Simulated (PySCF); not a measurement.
Lewis adducts of Al(CH3)3. Gas-phase values, no solvent. One relaxed conformer stands for each flexible species; it need not be the lowest. Strings in code marks are SMILES.

The numbers are results of PBE-D3(BJ)/def2-TZVP // PBE0-D3(BJ)/def2-SVP run with PySCF 2.14.0, not measurements. All candidates: neutral, multiplicity 1. Excitations are Tamm–Dancoff values on a coarser integration grid. The basis has no diffuse functions, so Rydberg states are missing or too high.

```json
{
 "S1 excitation (TDA)": "4.85 eV",
 "LUMO": "-0.82 eV",
 "HOMO–LUMO gap": "4.83 eV"
}
```

Question: Name which member has these values.
A. [Al(CH3)3(S(CH3)2)]
B. [Al(CH3)3(N(CH3)3)]
C. [Al(CH3)3(pyridine)]
D. [Al(CH3)3(CH3CN)]

Answer: A, [Al(CH3)3(S(CH3)2)]. The others give [Al(CH3)3(CH3CN)]: 3.58 eV, -1.72 eV, 3.58 eV; [Al(CH3)3(pyridine)]: 2.54 eV, -2.89 eV, 2.43 eV; [Al(CH3)3(N(CH3)3)]: 5.36 eV, -0.18 eV, 5.33 eV
